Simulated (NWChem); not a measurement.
```
          SMILES  formula       geometry optimised at
-  -------------  -------  --------------------------
A     C1(C=O)CC1    C4H6O  B3LYP/6-31G* (spherical d)
B  C(C(F)(F)F)=C   C3H3F3  B3LYP/6-31G* (spherical d)
C     C1(=C)COC1    C4H6O  B3LYP/6-31G* (spherical d)
D       C1COC=C1    C4H6O  B3LYP/6-31G* (spherical d)
```

Question: Rank by dipole moment, lowest first, as NWChem gives it at M06-2X/def2-SVP. Flexible species stand in one conformer each, which need not be the lowest.

Answer: D (1.25 D), C (1.74 D), B (2.49 D), A (2.75 D)
